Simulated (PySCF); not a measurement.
Compound: [W(SH)(CO)5]-, C5HO5SW (charge -1 and singlet state).
Bonds: W1–S2, W1–C4, W1–C6, W1–C8, W1–C10, W1–C12, C4–O5, C6–O7, C8–O9, C10–O11, C12–O13. Hydrogens: H3 on S2.

The calculation used PBE0-D3(BJ)/def2-SVP geometry optimisation, gas phase, def2 core potentials past Kr (PySCF 2.14.0).

How far are the bound atoms from W1?

6 atoms: C4 1.985 Å, C8 2.053 Å, C6 2.055 Å, C10 2.055 Å, C12 2.055 Å, S2 2.626 Å. The nearest atom not counted as bound is H3, at 3.12 Å.

List the angles at W1.

| angle | degrees | distance of the outer atoms (Å) |
| --- | --- | --- |
| S2–W1–C4 | 179.5 | 4.61 |
| C6–W1–C8 | 176.0 | 4.11 |
| C10–W1–C12 | 175.2 | 4.11 |
| C4–W1–C12 | 92.8 | 2.93 |
| C4–W1–C8 | 92.5 | 2.92 |
| C4–W1–C10 | 91.9 | 2.90 |
| C4–W1–C6 | 91.4 | 2.89 |
| C8–W1–C10 | 90.1 | 2.91 |
| C6–W1–C12 | 90.0 | 2.91 |
| C8–W1–C12 | 90.0 | 2.90 |
| C6–W1–C10 | 89.6 | 2.90 |
| S2–W1–C6 | 88.1 | 3.28 |
| S2–W1–C10 | 88.0 | 3.28 |
| S2–W1–C8 | 87.9 | 3.27 |
| S2–W1–C12 | 87.2 | 3.25 |

What is the shape at W1?

Octahedral: the three widest angles are 179.5°, 176.0° and 175.2°, the others run from 87.2° to 92.8°. The W–C distances aren't all alike: 1.985 to 2.055 Å.

What are the other bond lengths?

C4–O5 1.165 Å; C6–O7 and 3 like bonds 1.152 Å. (A selection.)

Give some angles away from the centre.

W1–C4–O5 179.8°, W1–C6–O7 179.9°.

Point group: near Cs, missed by 0.24 Å at most; the miss may be what the optimiser left on a soft mode. Charge -1, singlet. The geometry's basis has no diffuse functions, a weakness for an anion. Not checked by PBE0-D3(BJ)/def2-SVP frequencies.

The PBE0-D3(BJ)/def2-SVP geometry optimisation behind this (13 atoms in its input) needed 3.3 min of wall time on one thread of Arm Neoverse V2, with a peak memory of 1.2 GiB. The host was shared, so the time is rough.
